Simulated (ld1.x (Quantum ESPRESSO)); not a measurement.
## Cf, TM: configuration errors across variants

- Element: californium
- Generator: ld1.x (Quantum ESPRESSO) 7.5
- Type: norm-conserving Troullier–Martins (Kleinman–Bylander form)
- Functional: PBE
- Relativity: scalar-relativistic
- Frozen core: [Xe] 4f14 5d10 6s2
- Valence charge: 18
- Reference configuration: 5f10 6p6 6d0.5 7s1.5 7p0
- Partial waves: 7s (bound): rc 3.55 bohr; 6p (bound): rc 2.00 bohr; 6d (bound): rc 4.20 bohr; 5f (bound): rc 1.55 bohr
- Local potential: the f channel
- Core correction: a·sin(br)/r model core inside 0.90 bohr

All-electron excitation energies from the reference (eV): (1) 5f10 6p6 6d0 7s2 7p0 -1.604; (2) 5f10 6p6 6d0 7s1 7p0 4.989; (3) 5f10 6p6 6d0 7s0 7p0 17.318; (4) 5f10 6p6 6d0 7s1.5 7p0 1.019; (5) 5f11 6p6 6d0 7s0 7p0 5.348; (6) 5f10 6p6 6d1 7s1 7p0 1.604; (7) 5f10 6p5 6d0 7s2 7p0 27.456.

4 further variants failed, have other tests or another functional or relativity, and are left out.

A true bound ghost makes a file unfit for plane-wave use even where its test errors are small: the radial tests pick states by their node count and pass the ghost by.

Errors AE − PS in meV (a dash: test not solved or not reliable):

| change | (1) | (2) | (3) | (4) | (5) | (6) | (7) | bound ghosts |
| --- | --- | --- | --- | --- | --- | --- | --- | --- |
| base | +2.6 | -0.2 | -26 | +1.9 | -202 | -1.6 | -47 | s, p, d |
| all radii but the core radius scaled by about 0.97 (s 3.44, p 1.94, d 4.08, f 1.50 bohr) | +2.3 | -0.9 | -27 | +1.5 | -204 | -1.8 | -57 | s, p, d |
| wave 6p (bound): rc 2.00 bohr becomes 6p (bound): rc 3.00 bohr | +2.5 | -0.5 | -27 | +1.8 | -182 | -1.6 | -60 | s, p, d |
| wave 5f (bound): rc 1.55 bohr becomes 5f (bound): rc 1.42 bohr | +2.5 | 0.0 | -27 | +1.9 | -197 | -1.6 | -43 | s, p, d |
| wave 7s (bound): rc 3.55 bohr becomes 7s (bound): rc 5.14 bohr | +4.7 | +0.3 | -167 | +7.6 | -57 | +0.2 | +246 | s, p, d |
| core correction a·sin(br)/r model core inside 1.56 bohr | +2.6 | -0.1 | -26 | +1.9 | -197 | -1.6 | -45 | s, p, d |

Give the same row for: wave 6d (bound): rc 4.20 bohr becomes 6d (bound): rc 3.00 bohr.

+1.5, -3.1, -33, +0.2, -185, -2.6, -67; bound ghosts: s, p, d.

Timing: 7 timed runs behind this took 2.6 to 3.9 s of wall time each (median 2.6 s), on one thread (processor not recorded).
